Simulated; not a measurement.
Redistribution: CH2BrF + C2H4I2 → CH2BrI + C2H4FI

Species: CH2BrF (bromofluoromethane) `FCBr`, singlet; C2H4I2 (1,2-diiodoethane) `ICCI`, singlet; CH2BrI (bromoiodomethane) `BrCI`, singlet; C2H4FI (1-fluoro-2-iodoethane) `FCCI`, singlet. The partners trade F for I; both sit on C, so the bond types are kept.

Shapes, held fixed at every level: PBE0-D4/def2-TZVP. Flexible molecules stand in one conformer, not always the lowest. Programs: an electronic-structure code. The zero-point and thermal change to 298 K, harmonic and unscaled (PBE0-D4/def2-TZVP), is -0.5 kJ/mol.

Question: Estimate ΔH(298 K) of this reaction.

Answer: The highest level, CCSD(T)/def2-TZVPP, gives ΔH(298 K) = +13.3 kJ/mol; the levels span +11.9 to +16.7. The column of differences is taken from that level and isn't an error. No measured value is set beside it here. For atoms past krypton def2 sets carry core potentials with scalar relativity. Relativity is left out for Br. Outer-core shells of Br, I are correlated, in sets that cover them unevenly.

```csv
level,kind,ΔH(298 K) (kJ/mol),less CCSD(T)/def2-TZVPP
HF/def2-SVP,Hartree–Fock,+12.7,-0.6
BHLYP-D4/def2-TZVPP,global hybrid,+13.1,-0.2
r2SCAN0-D4/def2-TZVPP,global hybrid,+16.7,+3.4
B2PLYP/def2-TZVPP,double hybrid,+13.9,+0.6
MP2/def2-SVP,perturbation theory,+16.0,+2.7
CCSD/def2-TZVPP,coupled cluster or CI,+11.9,-1.4
CCSD(T)/def2-TZVPP,coupled cluster or CI,+13.3,0.0
```

Timing: 24 timed runs behind this (inputs of 5 to 8 atoms) needed 0.7 s to 2.1 min of wall time each (median 3.9 s), on 2 to 4 threads of Intel Xeon 6975P-C (where recorded). Among them: BHLYP-D4/def2-TZVPP single point (4 runs), 0.85 to 4.2 s each; PBE0-D4/def2-TZVP vibrational analysis (4 runs), 14 s to 2.1 min each. Each time covers all that its run computed. Some hosts were shared, so the times are rough. The program was a development build.
